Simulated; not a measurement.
Coupled-cluster diagnostics for Mg2Si5⁻.

Geometry of the doublet (PBE-D4/def2-SVPD):

```csv
atom,x (Å),y (Å),z (Å)
Mg1,0.504,2.155,-1.282
Mg2,-2.150,1.200,-0.779
Si3,0.884,-1.833,1.140
Si4,-0.138,0.508,1.209
Si5,-1.424,-1.421,0.488
Si6,0.260,-0.723,-1.083
Si7,2.064,0.115,0.306
```

Correlated methods freeze 27 core orbitals; core or outer-core shells of Mg are correlated, in sets that lack core-valence functions. The structure comes from a short search, and lower isomers may exist.

Estimate the CCSD(T) correlation energy, the shares of MP2 and (T), T1 and the reference's ⟨S²⟩ for: charge -1, doublet, own geometry in def2-SVPD; and the rough time on 4 threads of Intel Xeon on a shared host.


| state | basis | correlation (eV) | MP2 share (%) | (T) share (%) | T1 | ⟨S²⟩ (pure) | wall time | remarks |
| --- | --- | --- | --- | --- | --- | --- | --- | --- |
| charge -1, doublet, own geometry | def2-SVPD | -18.039 | 90.3 | 8.4 | 0.036 | 1.27 (0.75) | 3.9 min | spin-contaminated |
Customary marks for T1 are 0.02 (closed shells), 0.045 (open shells) and about 0.05 (3d metals). T1 exceeds 0.02 in 1 of 1 rows and 0.045 in 0; the higher it lies, the less the single-reference result can be trusted.
